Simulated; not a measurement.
Reactions of CH₇ClSi₃, SMILES `C[Si]1(Cl)[SiH2][SiH2]1`.

Computed with an electronic-structure code on PBE0-D4/def2-TZVP structures; ΔE is electronic, products minus reactants. CBS: MP2 limit from def2 TZ/QZ plus the TZ coupled-cluster correction, frozen cores. This one scheme is used for every species, atoms too. Functionals use def2-TZVPP. B3LYP here is the variant with VWN-RPA as its local correlation; programs differ in this. Open shells (•) are unrestricted, without spin–orbit coupling. Spin–orbit coupling would lower the free atoms: a little for C, Cl, Si. def2 core potentials past Kr. For Sn outer-core shells are correlated without core-valence functions, so the limit isn't a true one: a few kJ/mol of doubt a bond, and 10 to 20 or more in all where bonds break to atoms. One conformer a species, not always the lowest. Close contacts that the SMILES don't draw, and that count in the energies: H···Si 1.61 Å in `[SiH3]C1(Cl)[SiH2][SiH2]1`.

| reaction | B3LYP-D4 (kJ/mol) | CCSD(T)/CBS(def2) (kJ/mol) |
| --- | --- | --- |
| `C[Si]1(Cl)[SiH2][SiH2]1` → C• + Cl• + 7 H• + 3 Si• | 3826 | 3846 |
| `C[Si]1(Cl)[SiH2][SiH2]1` + H₂ → `C[SiH]1[SiH2][SiH2]1` + HCl | 75 | 73 |
| `C[Si]1(Cl)[SiH2][SiH2]1` + `[CH3][Sn][OH]` → `C[O][Sn][CH3]` + `Cl[SiH]1[SiH2][SiH2]1` | 99 | 107 |
| `C[Si]1(Cl)[SiH2][SiH2]1` + `CC=N` → `C/C=N/C` + `Cl[SiH]1[SiH2][SiH2]1` | 59 | 64 |
| `C[Si]1(Cl)[SiH2][SiH2]1` → `[SiH3]C1(Cl)[SiH2][SiH2]1` | 223 | 224 |
| `C[Si]1(Cl)[SiH2][SiH2]1` → `[CH2]` (triplet) + `Cl[SiH]1[SiH2][SiH2]1` | 477 | 485 |
| `C[Si]1(Cl)[SiH2][SiH2]1` + H₂ → `Cl[SiH]1[SiH2][SiH2]1` + CH₄ | -21 | -19 |

Largest T1 diagnostic: 0.017, for `C[O][Sn][CH3]`.

Wall times of runs on species here (2 to 12 atoms): PBE0-D4/def2-TZVPP single point (12 runs), 0.05 to 5.5 s each on 2 to 4 threads; PBE0-D4/def2-TZVP vibrational analysis (9 runs), 0.15 s to 2.7 min each on 2 threads, plus one NVIDIA H100 GPU for one of the runs. They ran on various AMD EPYC and Arm Neoverse processors (where recorded). Some hosts and some GPUs were shared, and the program was a development build.
